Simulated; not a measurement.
Species: Ho V. Configuration: [Xe] 4f9. Method: scalar-relativistic Kohn-Sham, exchange-only B88, spin-unpolarised, spherical densities, point nucleus; computed with a radial shooting solver on a logarithmic mesh with Libxc functionals.

Unscreened Slater integrals over Kohn-Sham orbitals (eV).

F0(4f,4f): 33.799
F2(4f,4f): 16.106
F4(4f,4f): 10.112
F6(4f,4f): 7.2763
F0(4f,5p): 20.971
F2(4f,5p): 7.1258
G2(4f,5p): 3.4948
G4(4f,5p): 2.7522
F0(4f,5s): 23.377
G3(4f,5s): 4.1482
F0(4f,4d): 37.064
F2(4f,4d): 17.835
F4(4f,4d): 11.398
G1(4f,4d): 20.906
G3(4f,4d): 13.182
G5(4f,4d): 9.3350
F0(5p,5p): 17.409
F2(5p,5p): 9.4324
F0(5p,5s): 18.526
G1(5p,5s): 12.449
F0(5p,4d): 21.742
F2(5p,4d): 6.1291
G1(5p,4d): 1.6903
G3(5p,4d): 1.6567
F0(5s,5s): 19.967
F0(5s,4d): 24.438
G2(5s,4d): 2.5590
F0(4d,4d): 41.403
F2(4d,4d): 21.044
F4(4d,4d): 14.086

Derived for the open shells (J is the average intra-shell exchange parameter used in DFT+U). 4f: F4/F2 = 0.628, F6/F2 = 0.452, J = (286 F2 + 195 F4 + 250 F6)/6435 = 1.305 eV.

Cost: the run behind this needed 0.18 s of wall time on one thread (processor not recorded).
